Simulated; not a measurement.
The numbers below are computed, except where a source is named.
Question: These are the eigenvalues of the occupied orbitals of an atom or ion with whole-number occupations (eV). Code: a radial shooting solver on a logarithmic mesh with Libxc functionals. Model: scalar-relativistic Kohn-Sham, LB94 model potential, spin-polarised, spherical densities, finite nucleus; Fermi nuclear charge, rms radius of each element as measured or else 0.836 A^(1/3) + 0.57 fm.

1s: -115989.4
2s: -29128.83

Which element is it, and in what charge state? The configuration may be excited. Open shells, if any, are filled with parallel spins first.

Answer: Z = 88, radium, charge +84: Ra84+ in [He] 2s2. The 1s level, -4262.5 hartree, gives Z - s = 92.3 by -(Z - s)^2/2, which with screening and relativity narrows Z to a few neighbours, and with so few levels the electron count can be read from the list.

The calculation behind this took 0.1 s of wall time on one thread (processor not recorded).
